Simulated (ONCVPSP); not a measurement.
Pt: ONCV pseudisation with PBEsol, scalar-relativistic reference atom.

- Element: platinum (Pt)
- Generator: ONCVPSP 4.0.1
- Type: optimised norm-conserving Vanderbilt (ONCV)
- Functional: PBEsol
- Relativity: scalar-relativistic
- Frozen core: [Kr] 4d10 4f14
- Valence charge: 18
- Reference configuration: 5s2 5p6 5d9 (charge +1)
- Partial waves: 5s: rc 1.40 bohr, ncon 4, nbas 8, qcut 8.2 1/bohr, local; 5p: rc 1.70 bohr, ncon 5, nbas 9, qcut 7.3 1/bohr, 2 projectors, debl 1.3 Ha; 5d: rc 1.40 bohr, ncon 4, nbas 8, qcut 6.7 1/bohr, 3 projectors, debl 2 Ha; f scattering state at 0.26 Ha: rc 1.50 bohr, ncon 4, nbas 7, qcut 7 1/bohr, 3 projectors, debl 3 Ha
- Local potential: the s channel
- Core correction: Teter function, parameters optimised by the program

In the p channel the program set the typed energies aside and used -2.364, 0.250 Ha.

All-electron outer shells of the reference configuration (PBEsol, scalar-relativistic, ld1.x):

| shell | level (eV) | outermost node (bohr) | outermost maximum (bohr) |
| --- | --- | --- | --- |
| 4f | -78.33 | – | 0.38 |
| 5p | -64.33 | 0.53 | 0.98 |
| 5d | -14.33 | 0.57 | 1.26 |

**Question.** Does the generator finish with these settings?

**Answer.** Yes, a potential is produced and its reference levels are reproduced.

**Question.** Estimate the cutoffs (Ha) at which the residual kinetic energy of the hardest occupied pseudo-wave falls to 1 and 0.1 mHa per electron.

**Answer.** 27 Ha and 31 Ha. The cutoffs count occupied waves only; projector 3 of the f channel, the hardest unoccupied one, needs 159 Ha at the loose tolerance.

**Question.** What does a ghost test show?

**Answer.** Ghosts flagged at negative energy: f at -317.4 eV; GHOST(+) flagged for f at 234.6 eV. A true bound ghost makes a file unfit for plane-wave use.

**Question.** Which valence shell sets the plane-wave cutoff?

**Answer.** 5s: 27 Ha for 1 mHa per electron, against 19 Ha for 5d.

**Question.** Tests: 5s2 5p6 5d9 6s1; 5s2 5p6 5d8; 5s2 5p6 5d7; 5s2 5p6 5d6. Which has the largest error in its energy relative to the reference configuration, and how large is it?

**Answer.** 5s2 5p6 5d9 6s1, with +996 meV (all-electron minus pseudo) on -9.23 eV.

Time and hardware: the ONCVPSP run behind this took 8.6 s (wall time) on one thread (processor not recorded). Command: `oncvpsp.x < Pt.dat > Pt.out`.
